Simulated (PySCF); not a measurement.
C3H4Cl2, SMILES CC=C(Cl)Cl. Atoms are numbered in the order given.

```xyz
9

C      0.7325    -2.3630     0.0000
C      1.0454    -0.9009     0.0000
C      0.1583     0.1005     0.0000
Cl    -1.5679    -0.1352     0.0000
Cl     0.6438     1.7728     0.0000
H      1.1721    -2.8535     0.8853
H     -0.3492    -2.5494     0.0000
H      1.1721    -2.8535    -0.8853
H      2.0981    -0.6028     0.0000
```

Geometry optimised at B3LYP-D3(BJ)/def2-SVP.

Level of theory: PBE0/def2-TZVP in PySCF.

Atomic charges (e):

```
atom  meta-Löwdin    IAO  Löwdin
----  -----------  -----  ------
C1          -0.34  -0.43   -0.30
C2          -0.12  -0.16   -0.24
C3          -0.02  -0.06       ?
Cl4         -0.03  -0.01    0.38
Cl5         -0.03  -0.01    0.38
H6           0.13   0.16       ?
H7           0.13   0.16       ?
H8           0.13   0.16       ?
H9           0.14   0.17       ?
```

Complete the blanks. (An estimate is asked for; the answer gives what the named calculation found.)


- C3, Löwdin: -0.77
- H6, Löwdin: 0.14
- H7, Löwdin: 0.13
- H8, Löwdin: 0.14
- H9, Löwdin: 0.15

Computed Mayer and Wiberg (Löwdin basis) orders of the bonds:
```tsv
bond	Mayer	Wiberg
C1–C2	1.00	1.31
C2–C3	1.85	2.05
C3–Cl4	1.14	1.70
C3–Cl5	1.11	1.70
C1–H6	0.95	0.89
C1–H7	0.96	0.89
C1–H8	0.95	0.89
C2–H9	0.93	0.81
```
